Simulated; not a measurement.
Input:

Input:
```yaml
crystal:
  periodic: [false, false, false]
  atoms:
    - {symbol: Bi, position_ang: [-0.11470573, 0.00000000, 0.00000000]}
    - {symbol: Br, position_ang: [0.15000000, 0.00000000, 2.87420189]}
    - {symbol: Br, position_ang: [0.15000000, 0.00000000, -2.87420189]}
basis:
  gaussian:
    orbitals: def2-TZVP
hamiltonian:
  xc: b3lyp
  dispersion: d3bj
total_charge: -1
relax: {f_tol: 0.002, max_steps: 150}
```

Task: What final total energy does it print?

Result: -5363.24766 Eh (B3LYP-D3(BJ)/def2-TZVP). The basis has 146 functions. The run takes very roughly 110 core-seconds.
